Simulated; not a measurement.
Molecular dynamics of Cl₂H₂OSn

input.yaml

```yaml
crystal:
  periodic: [false, false, false]
  atoms:
    - { symbol: Sn, position_ang: [0.15423, -0.146941, -0.059876] }
    - { symbol: Cl, position_ang: [-0.170637, 0.097538, 2.300996] }
    - { symbol: H, position_ang: [1.730893, 0.211597, -0.569911] }
    - { symbol: O, position_ang: [-0.707404, 1.495279, -0.647443] }
    - { symbol: H, position_ang: [-1.434068, 1.850782, -0.077562] }
    - { symbol: Cl, position_ang: [-1.063741, -1.929796, -1.241627] }
basis:
  gaussian: { orbitals: def2-SVP }
hamiltonian:
  xc: pbe0
  dispersion: d4
md:
  timestep: 0.5
  n_steps: 100
  ensemble: nvt_langevin
  temperature: 1000.0
  initial_velocities: maxwell_boltzmann
  seed: 659157
  friction: 0.01
```

Run as:

```bash
$ dft run input.yaml --threads 1 --pin off --max-ram 2048MiB --backend cpu --events-out ev --progress --plain --runs-dir out
```

It goes on from the last frame of an earlier run, with new velocities.

Output, in part (step lines, the closing report, with atoms numbered from 0):

```
md step     0: t =     0.00 fs  T =   833.3 K  F+E_penalty+E_count = -32938.81459970 eV  E_kin = 0.646300 eV  (27 SCF iters)
[... lines left out ...]
Total energy: -32938.81210572 eV, -1210.4790181566 hartree
Atom 0 at     0.177195    -0.149925    -0.135160 Å, force    -0.783974    -0.719247     1.754341 eV/Å
Atom 1 at    -0.380939    -0.012965     2.198973 Å, force     0.117550    -0.275617    -0.691745 eV/Å
Atom 2 at     1.690566    -0.674697    -0.320054 Å, force     1.464532    -0.074326    -0.176688 eV/Å
Atom 3 at    -0.352113     1.608088    -0.636726 Å, force     3.736899     0.199259    -1.971633 eV/Å
Atom 4 at    -1.191979     1.803983    -0.380761 Å, force    -4.053914     1.059027     1.240013 eV/Å
Atom 5 at    -0.987364    -1.833603    -1.214454 Å, force    -0.481093    -0.189096    -0.154289 eV/Å
Dipole moment:     0.192993     0.103590    -0.205361 e Å
```

The steps, from the saved trajectory:

```
time (fs)  T (K)  potential energy less start (eV)
        0    833                             0.000
      1.5    551                             0.225
        3    566                             0.258
      4.5    561                             0.224
        6    358                             0.403
      7.5    610                             0.238
        9    612                             0.189
     10.5    456                             0.243
       12    561                             0.193
     13.5    654                             0.176
       15    600                             0.237
     16.5    860                             0.007
       18   1065                             0.014
     19.5    917                             0.120
       21    946                             0.065
     22.5    923                             0.120
       24    878                             0.234
     25.5   1104                             0.038
       27   1067                             0.077
     28.5    881                             0.155
       30    980                             0.086
     31.5    979                             0.140
       33    723                             0.311
     34.5    880                             0.161
       36    639                             0.278
     37.5    550                             0.336
       39    754                             0.232
     40.5    487                             0.317
       42    381                             0.324
     43.5    609                             0.175
       45    564                             0.189
     46.5    629                             0.097
       48    894                            -0.089
     49.5    842                            -0.020
```

The run went to its last step. The mean temperature of the second half is 23 % below the set value. A run of 0.05 ps of so small a system gives no equilibrium averages.

The same pairs are bonded in the first frame and the last. Pairs count as bonded within 1.25 times the sum of covalent radii (0.12 Å more for H–H).

Last frame:

```xyz
6
Properties=species:S:1:pos:R:3
Sn 0.177 -0.150 -0.135
Cl -0.381 -0.013 2.199
H 1.691 -0.675 -0.320
O -0.352 1.608 -0.637
H -1.192 1.804 -0.381
Cl -0.987 -1.834 -1.214
```

Time of the run: 7.7 min on 1 thread of Intel(R) Xeon(R) Platinum 8259CL CPU @ 2.50GHz (Skylake/Cascade Lake), on a shared host, peak memory 0.21 GiB.
